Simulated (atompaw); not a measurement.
**PBEsol PAW (atompaw) dataset for Bk (Z = 97), scalar-relativistic all-electron reference.**

berkelium (Bk), PAW, made with atompaw 4.2.0.5 (PBEsol, scalar-relativistic). Core [Xe] 4f14 5d10 5f8, reference 6s2 6p6 6d1 7s2 7p0. Waves: 6s (bound); 7s (bound); 6p (bound); 7p (bound, empty); 6d (bound); 6d channel at 4.5 Ry. Local part: bessel scheme, radius 2.80 bohr. Core correction: smooth core density matched at 1.70 bohr. Augmentation charge: besselshape compensation charge, radius 2.90 bohr; PAW radius 2.95 bohr; waves and projectors: bloechl.

**Question.** Estimate the cutoffs (Ry, on a coarse ladder) from which the occupation-weighted sum of valence levels, in a spherical-Bessel basis at the reference potential, stays within 10 and 1 mRy of its value at 400 Ry.

**Answer.** 18 Ry and 25 Ry.

**Question.** Does the potential have ghost states?

**Answer.** No extra level below or beside the all-electron valence levels (s, p, d, f tested).

**Question.** Is the overlap operator S = 1 + Σ q|β⟩⟨β| positive definite (Bessel basis up to 400 Ry)?

**Answer.** Yes: its lowest eigenvalue is 0.42 (s channel).

The atompaw run behind this took 10 s (wall time) on one thread (processor not recorded).
